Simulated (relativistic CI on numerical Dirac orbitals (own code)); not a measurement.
# Electric-dipole transitions in Hs XXXII

Calculated at this level of theory: Dirac-Coulomb-Breit CI, KLI orbitals optimised for each configuration, model QED, unscaled Slater integrals (own radial code, finite nucleus).

Configurations in the expansion (outside the closed core [Kr] 4d10 4f14): 5s2 5p6 5d9, 5s2 5p6 5d8 5f, 5s2 5p5 5d10, 5s2 5p6 5d8 6s, 5s2 5p6 5d8 5g, 5s2 5p5 5d9 5f, 5s 5p6 5d10, 5s2 5p6 5d8 6p, 5s2 5p6 5d7 5f 6s, 5s2 5p5 5d9 5g, 5s 5p6 5d9 5f, 5s2 5p6 5d7 6s 6p, 5s2 5p6 5d8 6d, 5s2 5p5 5d9 6s, 5s2 5p6 5d7 6s2, 5s2 5p6 5d6 5f 6s2, 5s2 5p6 5d6 5g 6s2, 5s2 5p5 5d7 5f 6s2. Double excitations out of closed p, d and f shells are left out; levels of such configurations are missing from the list, as are those of other unlisted configurations, and high levels can miss mixing partners.

```csv
λ vac (Å),Lower,Upper,A (s⁻¹),E lower (eV),E upper (eV)
35.297,5s2 5p6 5d9 2D_3/2 [2],5s2 5p5 5d10 2P°_1/2 [166],1.08e+13,29.508,380.768
37.279,5s2 5p6 5d9 2D_5/2 [1],5s2 5p6 5d8 6p 2P°_3/2 [122],1.75e+12,0.000,332.586
37.342,5s2 5p6 5d9 2D_3/2 [2],5s2 5p6 5d8 6p 2F°_5/2 [135],1.56e+12,29.508,361.533
37.463,5s2 5p6 5d9 2D_5/2 [1],5s2 5p6 5d8 6p 2D°_5/2 [121],1.21e+12,0.000,330.947
37.625,5s2 5p6 5d9 2D_5/2 [1],5s2 5p6 5d8 6p 2D°_5/2 [120],1.22e+12,0.000,329.528
37.663,5s2 5p6 5d9 2D_5/2 [1],5s2 5p6 5d8 6p 2F°_7/2 [118],8.58e+11,0.000,329.191
42.508,5s2 5p6 5d9 2D_5/2 [1],5s2 5p6 5d8 6p 2F°_7/2 [113],2.34e+12,0.000,291.670
42.535,5s2 5p6 5d9 2D_5/2 [1],5s2 5p6 5d8 6p 2P°_3/2 [112],2.21e+12,0.000,291.485
42.771,5s2 5p6 5d9 2D_3/2 [2],5s2 5p6 5d8 6p 2D°_3/2 [115],3.43e+12,29.508,319.384
42.817,5s2 5p6 5d9 2D_5/2 [1],5s2 5p6 5d8 6p 2D°_5/2 [110],1.86e+12,0.000,289.567
43.272,5s2 5p6 5d9 2D_3/2 [2],5s2 5p6 5d8 6p 4G°_5/2 [114],6.04e+11,29.508,316.034
43.413,5s2 5p6 5d9 2D_5/2 [1],5s2 5p6 5d8 6p 4F°_5/2 [107],5.86e+11,0.000,285.594
49.627,5s2 5p6 5d9 2D_5/2 [1],5s2 5p6 5d8 5f 2F°_7/2 [88],6.82e+12,0.000,249.834
49.660,5s2 5p6 5d9 2D_5/2 [1],5s2 5p6 5d8 5f 2P°_3/2 [87],9.07e+12,0.000,249.667
49.728,5s2 5p6 5d9 2D_3/2 [2],5s2 5p6 5d8 5f 2F°_5/2 [105],9.70e+12,29.508,278.834
49.756,5s2 5p6 5d9 2D_5/2 [1],5s2 5p6 5d8 5f 2F°_7/2 [86],2.27e+12,0.000,249.186
49.925,5s2 5p6 5d9 2D_5/2 [1],5s2 5p6 5d8 5f 2D°_5/2 [85],8.30e+12,0.000,248.341
50.648,5s2 5p6 5d9 2D_3/2 [2],5s2 5p6 5d8 5f 2D°_3/2 [103],7.68e+12,29.508,274.303
54.781,5s2 5p6 5d9 2D_3/2 [2],5s2 5p6 5d8 5f 2P°_1/2 [94],3.57e+12,29.508,255.836
59.284,5s2 5p6 5d8 5f 4F°_7/2 [5],5s2 5p6 5d8 5g 2H_9/2 [196],3.71e+11,182.285,391.422
59.939,5s2 5p6 5d8 5f 2I°_13/2 [6],5s2 5p6 5d8 5g 2I_11/2 [194],4.14e+11,184.299,391.149
60.077,5s2 5p6 5d8 5f 4G°_9/2 [8],5s2 5p6 5d8 5g 2I_11/2 [194],3.59e+11,184.775,391.149
60.095,5s2 5p6 5d8 5f 2I°_13/2 [6],5s2 5p6 5d8 5g 2H_11/2 [193],3.98e+11,184.299,390.613
60.232,5s2 5p6 5d9 2D_3/2 [2],5s2 5p6 5d8 5f 2D°_3/2 [73],4.81e+11,29.508,235.352
60.234,5s2 5p6 5d8 5f 4G°_9/2 [8],5s2 5p6 5d8 5g 2H_11/2 [193],4.14e+11,184.775,390.613
60.557,5s2 5p6 5d8 5f 4H°_11/2 [10],5s2 5p6 5d8 5g 2H_11/2 [193],6.96e+11,185.872,390.613
60.767,5s2 5p6 5d8 5f 2G°_7/2 [11],5s2 5p6 5d8 5g 2H_9/2 [196],5.99e+11,187.391,391.422
60.977,5s2 5p6 5d8 5f 2I°_13/2 [6],5s2 5p6 5d8 5g 2I_13/2 [180],3.84e+11,184.299,387.627
61.226,5s2 5p6 5d9 2D_3/2 [2],5s2 5p6 5d8 5f 4G°_5/2 [72],3.49e+11,29.508,232.009
61.251,5s2 5p6 5d9 2D_5/2 [1],5s2 5p6 5d8 5f 4F°_5/2 [28],3.60e+11,0.000,202.419
61.408,5s2 5p6 5d9 2D_5/2 [1],5s2 5p6 5d8 5f 4G°_7/2 [27],3.23e+11,0.000,201.903
61.432,5s2 5p6 5d8 5f 2H°_9/2 [13],5s2 5p6 5d8 5g 2I_11/2 [194],9.03e+11,189.324,391.149
61.453,5s2 5p6 5d8 5f 4H°_11/2 [10],5s2 5p6 5d8 5g 2I_13/2 [180],7.78e+11,185.872,387.627
61.972,5s2 5p6 5d8 5f 2I°_13/2 [6],5s2 5p6 5d8 5g 2K_15/2 [177],1.18e+12,184.299,384.364
62.641,5s2 5p6 5d8 5f 4I°_15/2 [14],5s2 5p6 5d8 5g 4I_15/2 [179],4.41e+11,189.498,387.425
63.168,5s2 5p6 5d8 5f 4H°_13/2 [18],5s2 5p6 5d8 5g 4I_15/2 [179],1.05e+12,191.147,387.425
63.455,5s2 5p6 5d8 5f 2I°_13/2 [6],5s2 5p5 5d9 5f 4G_11/2 [165],7.36e+11,184.299,379.689
63.823,5s2 5p6 5d8 5f 4I°_15/2 [14],5s2 5p6 5d8 5g 4K_17/2 [175],1.19e+12,189.498,383.761
64.066,5s2 5p6 5d8 5f 4I°_15/2 [14],5s2 5p5 5d9 5f 4H_13/2 [172],5.62e+11,189.498,383.023
64.392,5s2 5p6 5d8 5f 4H°_11/2 [10],5s2 5p5 5d9 5f 4G_9/2 [160],5.58e+11,185.872,378.418
64.463,5s2 5p6 5d8 5f 4H°_13/2 [18],5s2 5p5 5d9 5f 4G_11/2 [174],4.51e+11,191.147,383.480
65.052,5s2 5p6 5d8 5f 4G°_9/2 [8],5s2 5p5 5d9 5f 4D_7/2 [156],5.13e+11,184.775,375.368
65.234,5s2 5p6 5d8 5f 4F°_7/2 [5],5s2 5p5 5d9 5f 4D_5/2 [152],4.22e+11,182.285,372.347
67.167,5s2 5p6 5d8 5f 2I°_13/2 [6],5s2 5p5 5d9 5f 2I_13/2 [145],2.27e+11,184.299,368.889
104.75,5s2 5p6 5d8 6s 4F_9/2 [31],5s2 5p6 5d8 6p 4G°_11/2 [117],2.62e+11,209.533,327.893
```

Terms are leading LS components. Brackets give the number of a level in order of energy, since labels repeat. The list gives strong lines, with weight on those to low levels, without lines whose two gauges differ by over a factor of 2.5, among the lowest 200 of 3147 levels, so that lines to higher ones, which can be the strongest, are missing. Levels whose partners in the same complex of configurations lie outside the list can be far off, and so can their lines. Rates are taken at the computed energies, electric ones in the length gauge.

At this charge energies of transitions that change n are usually good to better than 1 %, and those within a shell (Δn = 0) to a few per cent.

LS names give the leading component of a level, which can be under half, so a name can repeat, a term be missing and a line seem to break the LS rules.

Cost: the calculation behind this took 3.2 s (wall time) on one thread of Arm Neoverse V1. The host was shared with other jobs.
